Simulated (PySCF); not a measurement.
C₅H₈BBr.
Atom-mapped SMILES: `[BH2:1]/[C:2]([CH:3]=[CH2:4])=[C:5](/[CH3:6])[Br:7]` (hydrogens: H8, H9 on B1; H10 on C3; H11, H12 on C4; H13, H14, H15 on C6)

Torsions of this conformer, `[BH2:1]/[C:2]([CH:3]=[CH2:4])=[C:5](/[CH3:6])[Br:7]`: B1–C2–C3–C4 0°.

The closed-shell ground state was solved at several levels (PySCF, density fitting, gas phase). Isolated species at its GFN2-xTB geometry (one conformer only). The calculation is non-relativistic and has no spin–orbit coupling, an omission that weighs most on bromine.

```tsv
level	basis functions	HOMO (eV)	LUMO (eV)	gap (eV)	dipole (D)
B3LYP/pcJ-1 (pcSseg-1 on Br)	283	-6.42	-1.14	5.28	2.25
PBE0/pcSseg-1	183	-6.66	-0.98	5.68	2.28
```

Problem. What might wB97X-D/def2-SVPD (225 basis functions) give for the same quantities?

Solution. HOMO -8.40 eV, LUMO 0.70 eV, gap 9.10 eV, dipole 2.28 D.

Problem. Over all these levels, which gives the widest orbital gap and which the narrowest?

Solution. wB97X-D/def2-SVPD (range-separated hybrid) has the widest, 9.10 eV, and B3LYP/pcJ-1 (pcSseg-1 on Br) (global hybrid, 20 % exact exchange) the narrowest, 5.28 eV. Functional and basis both differ between the two, so the spread mixes both effects.

Problem. How far do the dipole and the HOMO energy spread over the levels?

Solution. The dipole runs from 2.25 to 2.28 D (mean 2.27 D) and the HOMO from -8.40 to -6.42 eV.

Time and hardware: 3 timed runs behind this (inputs of 15 atoms) needed 31 s to 1.9 min of wall time each, on one thread of Arm Neoverse V1. For example: PBE0/pcSseg-1 NMR shielding, 31 s; TDDFT wB97X-D/def2-SVPD, 71 s. The times give a sense of scale, and aren't a controlled comparison. The hosts were shared with other jobs.
